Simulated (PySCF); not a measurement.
Isomers of C6H6O2, one GFN2-xTB conformer each. Single-point energies are computed at PBE0/pcSseg-1 (PySCF, gas phase, no added dispersion term), electronic only.

Question: Rank them by PBE0/pcSseg-1 energy, lowest first (kcal/mol).
A. `[OH:1][c:2]1[cH:3][cH:4][cH:5][c:6]([OH:7])[cH:8]1` with H–O1–C2–C3 0°, C5–C6–O7–H 0°
B. `[O:1]=[CH:2][O:3][C:4]1=[CH:5][CH:6]=[CH:7][CH2:8]1` with O1–C2–O3–C4 0°, C2–O3–C4–C5 180°
C. `[OH:1][c:2]1[cH:3][cH:4][c:5]([OH:6])[cH:7][cH:8]1` with H–O1–C2–C3 0°, C4–C5–O6–H 180° (hydroquinone)
D. `[CH:1]#[C:2][C:3](=[O:4])[O:5][CH2:6][CH:7]=[CH2:8]` with C2–C3–O5–C6 179°, C3–O5–C6–C7 -82°, O5–C6–C7–C8 126°
E. `[CH:1]#[C:2]/[CH:3]=[CH:4]\[C:5](=[O:6])[O:7][CH3:8]` with C3–C4–C5–O6 0°, C4–C5–O7–C8 180°
F. `[CH2:1]=[C:2]=[C:3]=[C:4]([CH3:5])[C:6](=[O:7])[OH:8]` with C3–C4–C6–O7 180°, C4–C6–O8–H 180°
G. `[CH:1]#[C:2][CH2:3][C:4](=[CH2:5])[C:6](=[O:7])[OH:8]` with C2–C3–C4–C5 102°, C3–C4–C6–O7 172°, C4–C6–O8–H 179°
H. `[O:1]=[CH:2][C:3]1=[CH:4][O:5][CH:6]=[CH:7][CH2:8]1` with O1–C2–C3–C4 180°
I. `[CH3:1][C:2](=[O:3])[c:4]1[cH:5][cH:6][cH:7][o:8]1` with C1–C2–C4–C5 180°

Answer: A (0.0), C (2.2), I (12.5), B (23.9), H (29.1), F (45.3), G (48.9), E (56.0), D (65.5).

As drawn, the lowest has an aromatic ring and an O–H bond, which the highest lacks; the highest has a C=O bond, a C≡C bond and a C(=O)–O unit, which the lowest lacks. Neighbours under 2.5 kcal/mol apart (Oc1cccc(O)c1 and Oc1ccc(O)cc1) can change places with a better method, another conformer or zero-point energy. GFN2-xTB itself gives, in the same order: 0.0, 0.8, 7.7, 17.4, 28.1, 51.2, 52.9, 53.7, 62.8. Both levels put the same isomer lowest; measured from each level's own lowest isomer, the values differ by up to 6.5 kcal/mol (O=COC1=CC=CC1: 17.4 against 23.9).

Which frontier levels, dipoles and rotational constants go with these structures?

```json
{"SMILES": "Oc1cccc(O)c1", "HOMO (eV, PBE0/pcSseg-1)": "-6.44", "LUMO (eV)": "-0.06", "dipole (D)": "2.35", "A, B, C (MHz)": "3830, 1836, 1241"}
{"SMILES": "Oc1ccc(O)cc1", "HOMO (eV, PBE0/pcSseg-1)": "-5.98", "LUMO (eV)": "-0.32", "dipole (D)": "0.00", "A, B, C (MHz)": "5681, 1496, 1184"}
{"SMILES": "CC(=O)c1ccco1", "HOMO (eV, PBE0/pcSseg-1)": "-7.13", "LUMO (eV)": "-1.54", "dipole (D)": "3.38", "A, B, C (MHz)": "4880, 1657, 1246"}
{"SMILES": "O=COC1=CC=CC1", "HOMO (eV, PBE0/pcSseg-1)": "-6.33", "LUMO (eV)": "-0.93", "dipole (D)": "1.19", "A, B, C (MHz)": "5557, 1522, 1203"}
{"SMILES": "O=CC1=COC=CC1", "HOMO (eV, PBE0/pcSseg-1)": "-6.78", "LUMO (eV)": "-1.59", "dipole (D)": "3.02", "A, B, C (MHz)": "5004, 1549, 1192"}
{"SMILES": "C=C=C=C(C)C(=O)O", "HOMO (eV, PBE0/pcSseg-1)": "-7.22", "LUMO (eV)": "-2.38", "dipole (D)": "2.20", "A, B, C (MHz)": "3859, 1273, 963.0"}
{"SMILES": "C#CCC(=C)C(=O)O", "HOMO (eV, PBE0/pcSseg-1)": "-7.83", "LUMO (eV)": "-1.47", "dipole (D)": "1.53", "A, B, C (MHz)": "3113, 1615, 1280"}
{"SMILES": "C#C/C=C\\C(=O)OC", "HOMO (eV, PBE0/pcSseg-1)": "-7.45", "LUMO (eV)": "-1.98", "dipole (D)": "1.25", "A, B, C (MHz)": "5531, 1212, 1000"}
{"SMILES": "C#CC(=O)OCC=C", "HOMO (eV, PBE0/pcSseg-1)": "-7.98", "LUMO (eV)": "-1.28", "dipole (D)": "1.71", "A, B, C (MHz)": "5475, 1118, 1039"}
```

As an exercise, what shares would exp(−E/RT) give at 2000 K from these electronic energies alone (no entropy, no degeneracies)?

RT = 3.974 kcal/mol: Oc1cccc(O)c1 61.7 %, Oc1ccc(O)cc1 35.4 %, CC(=O)c1ccco1 2.7 %, O=COC1=CC=CC1 0.2 %, O=CC1=COC=CC1 under 0.1 %, C=C=C=C(C)C(=O)O under 0.1 %, C#CCC(=C)C(=O)O under 0.1 %, C#C/C=C\C(=O)OC under 0.1 %, C#CC(=O)OCC=C under 0.1 %.

Timing: 9 timed runs behind this (PBE0/pcSseg-1 NMR shielding; inputs of 14 atoms) took 18 to 49 s of wall time each (median 28 s), on one thread of various AMD EPYC and Arm Neoverse processors (where recorded). Some hosts were shared, so the times are rough.
